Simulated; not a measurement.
Pa IV, configuration [Hg] 5f2 6p5 7p1 (not the ground configuration). Method: scalar-relativistic Kohn-Sham, SCAN, spin-unpolarised, spherical densities, finite nucleus; meta-GGA in the generalised Kohn-Sham scheme; Fermi nuclear charge, rms radius 5.6995 fm; computed with a radial shooting solver on a logarithmic mesh with Libxc functionals.

Unscreened Slater integrals over Kohn-Sham orbitals (hartree).

F0(7p,7p): 0.22405
F2(7p,7p): 0.12584
F0(7p,5f): 0.28199
F2(7p,5f): 0.066241
G2(7p,5f): 0.018035
G4(7p,5f): 0.016637
F0(7p,6p): 0.27479
F2(7p,6p): 0.081247
G0(7p,6p): 0.014461
G2(7p,6p): 0.020738
F0(7p,6s): 0.28084
G1(7p,6s): 0.026448
F0(5f,5f): 0.63509
F2(5f,5f): 0.31557
F4(5f,5f): 0.20480
F6(5f,5f): 0.14975
F0(5f,6p): 0.54744
F2(5f,6p): 0.25880
G2(5f,6p): 0.18847
G4(5f,6p): 0.13746
F0(5f,6s): 0.61298
G3(5f,6s): 0.20964
F0(6p,6p): 0.50220
F2(6p,6p): 0.27663
F0(6p,6s): 0.54299
G1(6p,6s): 0.34419
F0(6s,6s): 0.60164

Derived for the open shells (J is the average intra-shell exchange parameter used in DFT+U). 5f: F4/F2 = 0.649, F6/F2 = 0.475, J = (286 F2 + 195 F4 + 250 F6)/6435 = 0.02605 hartree. 6p: J = F2/5 = 0.05533 hartree. 7p: J = F2/5 = 0.02517 hartree.

Cost: the calculation behind this needed 0.22 s (wall time) on one thread (processor not recorded).
